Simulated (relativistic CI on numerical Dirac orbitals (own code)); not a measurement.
## Forbidden transitions in Ts XVI

Computed by Dirac-Coulomb-Breit CI, KLI orbitals optimised for each configuration, QED by a radiative potential, unscaled Slater integrals (own radial code, finite nucleus).

Configurations in the expansion (outside the closed core [Xe] 4f14 5d10): 5f¹⁴6s²6p⁶6d², 5f¹⁴6s²6p⁶6d7s, 5f¹⁴6s²6p⁶6d6f, 5f¹⁴6s²6p⁶7s², 5f¹⁴6s²6p⁵6d³, 5f¹⁴6s²6p⁶5g², 5f¹⁴6s²6p⁶6f², 5f¹⁴6s²6p⁶6d7p, 5f¹⁴6s²6p⁶7s7p, 5f¹⁴6s²6p⁶6d5g, 5f¹⁴6s²6p⁶5g7s, 5f¹⁴6s²6p⁶6f7s, 5f¹⁴6s²6p⁶6d6g, 5f¹⁴6s²6p⁵6d²6f, 5f¹⁴6s²6p⁶7p², 5f¹⁴6s²6p⁶5g7p, 5f¹⁴6s²6p⁶6f7p, 5f¹⁴6s²6p⁶6d7d, 5f¹⁴6s²6p⁶5g6f, 5f¹⁴6s6p⁶6d³, 5f¹⁴6s²6p⁶6d8s, 5f¹⁴6s²6p⁶6g², 5f¹³6s²6p⁶6d²5g, 5f¹⁴6s²6p⁵6d²7s, 5f¹⁴6s²6p⁶6g7s, 5f¹³6s²6p⁶6d³, 5f¹⁴6s²6p⁶6d8p, 5f¹⁴6s²6p⁵6d²6g, 5f¹⁴6s²6p⁶6d7f. Double excitations out of closed p, d and f shells are left out; levels of such configurations are missing from the list, as are those of other unlisted configurations, and high levels can miss mixing partners. These lack a partner that the ground configuration has and come out too high: 5f¹⁴6s²6p⁵6d²6f, 5f¹³6s²6p⁶6d²5g, 5f¹⁴6s²6p⁵6d²7s, 5f¹⁴6s²6p⁵6d²6g.

| λ vac (Å) | Lower | Upper | Type | A (s⁻¹) | gf | Branching (%) |
| --- | --- | --- | --- | --- | --- | --- |
| 145.67 | 5f¹⁴6s²6p⁶6d² ¹G4 [5] | 5f¹⁴6s²6p⁶6d5g ¹I6 [125] | E2 | 3.20e+06 | 1.32e-04 | 9.4 |
| 146.27 | 5f¹⁴6s²6p⁶6d² ³F2 [1] | 5f¹⁴6s²6p⁶6d5g ³F4 [73] | E2 | 1.08e+06 | 3.11e-05 | 2.3 |
| 147.26 | 5f¹⁴6s²6p⁶6d² ³F3 [3] | 5f¹⁴6s²6p⁶6d5g ³G4 [107] | E2 | 1.79e+06 | 5.24e-05 | 3.2 |
| 147.99 | 5f¹⁴6s²6p⁶6d² ³F2 [1] | 5f¹⁴6s²6p⁶6d5g ³H4 [64] | E2 | 4.90e+06 | 1.45e-04 | 7.6 |
| 148.13 | 5f¹⁴6s²6p⁶6d² ³F3 [3] | 5f¹⁴6s²6p⁶6d5g ¹H5 [104] | E2 | 2.09e+06 | 7.56e-05 | 4.4 |
| 148.29 | 5f¹⁴6s²6p⁶6d² ³F2 [1] | 5f¹⁴6s²6p⁶6d5g ³G3 [61] | E2 | 3.46e+06 | 7.98e-05 | 6.5 |
| 149.60 | 5f¹⁴6s²6p⁶6d² ³P0 [2] | 5f¹⁴6s²6p⁶6d5g ³F2 [84] | E2 | 3.33e+06 | 5.59e-05 | 3.8 |
| 149.88 | 5f¹⁴6s²6p⁶6d² ³P2 [4] | 5f¹⁴6s²6p⁶6d5g ³G3 [108] | E2 | 1.96e+06 | 4.63e-05 | 3.7 |
| 150.01 | 5f¹⁴6s²6p⁶6d² ³P2 [4] | 5f¹⁴6s²6p⁶6d5g ³G4 [107] | E2 | 1.67e+06 | 5.07e-05 | 3.0 |
| 150.33 | 5f¹⁴6s²6p⁶6d² ¹G4 [5] | 5f¹⁴6s²6p⁶6d5g ³H6 [109] | E2 | 1.85e+06 | 8.15e-05 | 5.0 |
| 159.36 | 5f¹⁴6s²6p⁶6d² ³F4 [7] | 5f¹⁴6s²6p⁶6d5g ¹I6 [125] | E2 | 3.24e+06 | 1.60e-04 | 9.5 |
| 161.68 | 5f¹⁴6s²6p⁶6d² ³F3 [3] | 5f¹⁴6s²6p⁶6d5g ³F4 [73] | E2 | 1.19e+06 | 4.19e-05 | 2.5 |
| 163.26 | 5f¹⁴6s²6p⁶6d² ³F3 [3] | 5f¹⁴6s²6p⁶6d5g ³I5 [66] | E2 | 1.72e+06 | 7.56e-05 | 8.8 |
| 163.41 | 5f¹⁴6s²6p⁶6d² ³P1 [6] | 5f¹⁴6s²6p⁶6d5g ³D3 [82] | E2 | 2.22e+06 | 6.22e-05 | 4.7 |
| 164.23 | 5f¹⁴6s²6p⁶6d² ³P2 [8] | 5f¹⁴6s²6p⁶6d5g ³D3 [119] | E2 | 2.70e+06 | 7.66e-05 | 7.6 |
| 164.33 | 5f¹⁴6s²6p⁶6d² ¹G4 [5] | 5f¹⁴6s²6p⁶6d5g ³I6 [78] | E2 | 2.12e+06 | 1.11e-04 | 10.9 |
| 164.95 | 5f¹⁴6s²6p⁶6d² ³F4 [7] | 5f¹⁴6s²6p⁶6d5g ³H6 [109] | E2 | 1.99e+06 | 1.05e-04 | 5.3 |
| 164.98 | 5f¹⁴6s²6p⁶6d² ³P2 [8] | 5f¹⁴6s²6p⁶6d5g ¹G4 [116] | E2 | 2.97e+06 | 1.09e-04 | 8.7 |
| 165.01 | 5f¹⁴6s²6p⁶6d² ³P2 [4] | 5f¹⁴6s²6p⁶6d5g ³F4 [73] | E2 | 1.39e+06 | 5.11e-05 | 3.0 |
| 165.78 | 5f¹⁴6s²6p⁶6d² ³F4 [7] | 5f¹⁴6s²6p⁶6d5g ³G5 [106] | E2 | 1.90e+06 | 8.62e-05 | 5.7 |

Terms are leading LS components. Brackets give the number of a level in order of energy, since labels repeat. The list gives strong lines, with weight on those to low levels, among the lowest 400 of 2796 levels, so that lines to higher ones, which can be the strongest, are missing. Levels whose partners in the same complex of configurations lie outside the list can be far off, and so can their lines. Rates are taken at the computed energies, electric ones in the length gauge.

At this charge energies of transitions that change n are usually good to better than 1 %, and those within a shell (Δn = 0) to a few per cent. Terms inside the open d or f shell come out 10 to 20 % too wide with unscaled integrals. Levels and lines within the n = 5 or 6 shells can be off by up to 10 % or somewhat more, and those that change n by about 2 %, since core polarisation is missing.

LS names give the leading component of a level, which can be under half, so a name can repeat, a term be missing and a line seem to break the LS rules.

Timing: the run behind this took 8.3 s on one thread of AMD EPYC 7R43 (Zen 3). The host was shared with other jobs.
